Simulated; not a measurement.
Reactions of `C[NH][Ga]([Cl])[Cl]`.

Program: an electronic-structure code. Geometries: PBE0-D4/def2-TZVP. ΔE: electronic, gas phase. CCSD(T)/CBS is the MP2 limit (def2-TZVPP, def2-QZVPP) plus CCSD(T) − MP2 in def2-TZVPP, frozen cores. This one scheme is used for every species. def2 core potentials past Kr. For Br, Ga, Ge, Sn outer-core shells are correlated without core-valence functions, which leaves a few kJ/mol of doubt a bond. Scalar relativity is left out up to krypton. One conformer a species, not always the lowest.

Q: Order these by ΔE at CCSD(T)/CBS, lowest first. (An estimate is asked.)
A. `C[NH][Ga]([Cl])[Cl]` + `C#[C][GeH2][SiH3]` → `C#[C][Ga]([Cl])[Cl]` + `C[NH][GeH2][SiH3]`
B. `C[NH][Ga]([Cl])[Cl]` + `O[SiH3]` → `[SiH3][O][Ga]([Cl])[Cl]` + CH₃NH₂
C. `C[NH][Ga]([Cl])[Cl]` + HCl → `[Cl][Ga]([Cl])[Cl]` + CH₃NH₂
D. `C[NH][Ga]([Cl])[Cl]` + `C[N](C)[SnH2][OH]` → `C[N](C)[Ga]([Cl])[Cl]` + `C[NH][SnH2][OH]`
E. `C[NH][Ga]([Cl])[Cl]` + `CCS` → `[SH][Ga]([Cl])[Cl]` + `CCNC`
F. `C[NH][Ga]([Cl])[Cl]` + HBr → `[Cl][Ga]([Cl])[Br]` + CH₃NH₂
G. `C[NH][Ga]([Cl])[Cl]` + `[NH2][AlH2]` → `[Cl][GaH][Cl]` + `C[NH][AlH][NH2]`
H. `C[NH][Ga]([Cl])[Cl]` + `OC1=C(F)C1` → `COC1=C(F)C1` + `[NH2][Ga]([Cl])[Cl]`

A: F (-0.71 eV), C (-0.57 eV), G (-0.41 eV), E (-0.31 eV), B (-0.18 eV), D (-0.04 eV), H (+0.05 eV), A (+0.39 eV).

Largest T1 diagnostic: 0.013, for `C[NH][SnH2][OH]`.

Wall-clock times of runs on species here (2 to 14 atoms): PBE0-D4/def2-TZVPP single point (23 runs), 0.2 to 8 s each on 2 to 4 threads, plus one NVIDIA H100 GPU for one of the runs; PBE0-D4/def2-TZVP vibrational analysis (18 runs), 1.5 s to 3.5 min each on 2 to 4 threads. They ran on various AMD EPYC, Arm Neoverse and Intel Xeon processors (where recorded). Some hosts and some GPUs were shared, and the program was a development build.
